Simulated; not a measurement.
Reaction (ligand exchange at a B–C bond): `BC(C)[SeH]` + `FC1N[SiH2]1` → `BN1[SiH2]C1F` + `CC[SeH]`

Isolated molecules relaxed with PBE0-D4/def2-TZVP; ΔE leaves out vibrations. CBS: MP2 limit from def2 TZ/QZ plus the TZ coupled-cluster correction, frozen cores. DFT in def2-TZVPP. B3LYP here is the variant with VWN-RPA as its local correlation; programs differ in this. For Se outer-core shells are correlated without core-valence functions, which leaves a few kJ/mol of doubt a bond. Scalar relativity is left out up to krypton. Each species was taken in one conformer, which may not be the lowest.

```
             level  ΔE (kJ/mol)  difference from CCSD(T)/CBS
            PBE-D4       -132.9                         -0.1
         r2SCAN-D4       -134.9                         -2.1
           PBE0-D4       -132.5                          0.3
          B3LYP-D4       -138.9                         -6.1
           ωB97X-V       -132.6                          0.2
           ωB97M-V       -133.1                         -0.3
            B2PLYP       -139.4                         -6.6
               PBE       -133.8                         -1.0
            r2SCAN       -135.0                         -2.2
              PBE0       -133.3                         -0.5
             B3LYP       -140.4                         -7.6
     HF/def2-TZVPP       -141.8                         -9.0
    MP2/def2-TZVPP       -135.9                         -3.1
SCS-MP2/def2-TZVPP       -137.7                         -4.9
   CCSD/def2-TZVPP       -135.9                         -3.1
CCSD(T)/def2-TZVPP       -136.0                         -3.2
     HF/def2-QZVPP       -141.5                         -8.7
    MP2/def2-QZVPP       -134.0                         -1.2
SCS-MP2/def2-QZVPP       -135.9                         -3.1
      HF/CBS(def2)       -141.4                         -8.6
     MP2/CBS(def2)       -132.7                          0.1
    CCSD/CBS(def2)       -132.7                          0.1
       CCSD(T)/CBS       -132.8                            0
```

Largest T1 diagnostic among the species: 0.014.

In def2-TZVPP, CCSD(T) changes the Hartree–Fock value by +5.8 kJ/mol (the triples alone add −0.1 kJ/mol) and MP2 changes it by +5.9 kJ/mol.

CCSD(T)/CBS has its own doubt, a few kJ/mol and more with outer-core shells, so smaller differences from it don't rank the levels.

Wall times of runs on species here (8 to 11 atoms): PBE-D4/def2-TZVPP single point (4 runs), 2.2 to 3.4 s each on 2 to 4 threads; B3LYP-D4/def2-TZVPP single point (4 runs), 3.7 to 6 s each on 2 to 4 threads; wB97X-V/def2-TZVPP single point (4 runs), 6.5 to 11 s each on 2 to 4 threads; B97M-V/def2-TZVPP single point (2 runs), 9.5 to 15 s each on 2 threads; PBE0-D4/def2-TZVP relaxation (4 runs), 22 to 71 s each on 2 to 4 threads; PBE0-D4/def2-TZVP vibrational analysis (2 runs), 98 s to 2.3 min each on 2 threads. They ran on Arm Neoverse V1 or Arm Neoverse V2 (where recorded). Some hosts were shared with other jobs. The program was a development build.
